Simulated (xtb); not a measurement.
C₃H₇ClSi, SMILES C[SiH2]/C=C/Cl. All values are semi-empirical tight-binding results from xtb (GFN2-xTB unless named), good for trends rather than for accurate numbers. Geometry: GFN2-xTB. The structure was generated by enumeration; whether it is a known compound was not checked. Other conformers were not sampled.

Optimised geometry:

```xyz
12

C     -2.8270     0.4161    -0.7573
Si    -1.3929    -0.8277    -0.8191
C     -0.0516    -0.2392     0.3680
C      1.1643     0.1037    -0.0131
Cl     2.3914     0.6499     1.0754
H     -3.2266     0.5110     0.2487
H     -3.6417     0.1069    -1.4052
H     -2.5078     1.4042    -1.0777
H     -0.8431    -0.9141    -2.1756
H     -1.8531    -2.1490    -0.3733
H     -0.2969    -0.1764     1.4199
H      1.5033     0.0734    -1.0365
```

Computed properties:
The orbital gap comes out as 4.28 eV and the dipole moment is 1.97 D. The zero-point energy is 53.2 kcal/mol and the G − E(el) at 298.15 K (modified RRHO) is 32.7 kcal/mol. The static polarisability (D4 model) is 79.0 bohr³ and the solvation energy, GFN2-xTB/ALPB(water) comes out as -1.3 kcal/mol. The solvation energy, GFN2-xTB/ALPB(acetone) is -5.5 kcal/mol.

Computed atomic charges and the Wiberg bond orders between heavy atoms:
charges (e) C1 -0.20, Si2 0.45, C3 -0.15, C4 0.05, Cl5 -0.18, H6 0.04, H7 0.03, H8 0.04, H9 -0.09, H10 -0.08, H11 0.05, H12 0.05. Bond orders C1–Si2 0.92, Si2–C3 0.87, C3–C4 1.93, C4–Cl5 0.98.
